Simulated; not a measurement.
```yaml
crystal:
  periodic: [true, true, true]
  atoms:
    - {symbol: C, position_ang: [-0.659944, -0.801833, 1.379826]}
    - {symbol: O, position_ang: [0.129512, -0.453057, 0.164597]}
    - {symbol: Ta, position_ang: [0.703968, 0.614514, -1.087239]}
    - {symbol: F, position_ang: [0.471531, 0.001059, -2.832453]}
    - {symbol: S, position_ang: [-0.273441, 2.502594, -0.949280]}
    - {symbol: Cl, position_ang: [3.018208, 0.912636, -0.819274]}
    - {symbol: H, position_ang: [-1.541423, -1.627808, 0.948659]}
    - {symbol: H, position_ang: [-1.479023, 0.229536, 1.315636]}
    - {symbol: H, position_ang: [-0.220740, -0.950594, 2.147996]}
basis:
  gaussian: {orbitals: def2-TZVPP}
total_charge: 1
magnetization: {spin_polarized: true, initial_magnetization: 1}
hamiltonian: {xc: {name: RPBE}, dispersion: d4}
accuracy: high
output: {forces: true}
```

```sh
$ dft run in.yaml --threads 2 --pin off --events-out ev --progress --plain --max-ram 32768MiB --backend cuda --devices 0, --max-vram 18GiB
```

It prints (some lines left out):

```
Error: YAML parse error: error: line 2 column 3: crystal: missing field `lattice` (a structure is typed as `lattice` and `atoms`, a molecule's as `atoms` in Å alone, or read from a run's directory, `checkpoint`)
 --> <input>:2:3
1 | crystal:
2 |   periodic: [true, true, true]
3 |   atoms:
4 |     - {symbol: C, position_ang: [-0.659944, -0.801833, 1.379826]}
```

In this input the molecule is marked periodic without a cell. The program refused the input.
